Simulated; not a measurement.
Exchange energies: the exact (Fock) value of the Kohn-Sham orbitals and density-functional approximations, in hartree. Species: Ne3+ [He] 2s2 2p3; In3+ [Kr] 4d10; Ra [Rn] 7s2; S+ [Ne] 3s2 3p3; Hg2+ [Xe] 4f14 5d10. Method: non-relativistic Kohn-Sham, PBE, spin-polarised, spherical densities, point nucleus; computed with a radial shooting solver on a logarithmic mesh with Libxc functionals. Every spin shell is full or empty, so the densities are truly spherical. Functionals are evaluated on that one density, not self-consistently.

functional      Ne3+      In3+        Ra        S+      Hg2+
exact       -10.4797  -153.158  -401.304  -24.7588  -344.769
LDA          -9.4155   -145.59   -386.51   -22.785   -331.67
PBE          -10.386   -152.44   -399.80   -24.623   -343.59
PBEsol       -10.020   -149.61   -394.20   -23.892   -338.59
revPBE       -10.467   -152.67   -400.10   -24.727   -343.89
PW91         -10.426   -153.08   -401.32   -24.726   -344.93
OPTX         -10.471   -155.00   -409.14   -24.770   -351.34
WC           -10.234   -151.76   -398.76   -24.361   -342.63
B86b         -10.463   -153.09   -401.12   -24.778   -344.78
EV93         -10.739   -152.71   -398.97   -25.066   -343.03
APBE         -10.523   -153.58   -402.06   -24.905   -345.62
TPSS         -10.504   -152.69   -399.34   -24.811   -343.31
SCAN         -10.483   -153.39   -401.32   -24.827   -344.96
MS2          -10.502   -152.23   -398.47   -24.785   -342.48
TASK         -10.207   -149.74   -394.08   -24.021   -338.53
MVS          -10.445   -153.27   -401.40   -24.706   -345.07

Time and hardware: 5 timed runs behind this took 0.12 to 0.38 s of wall time each (median 0.24 s), on one thread (processor not recorded).
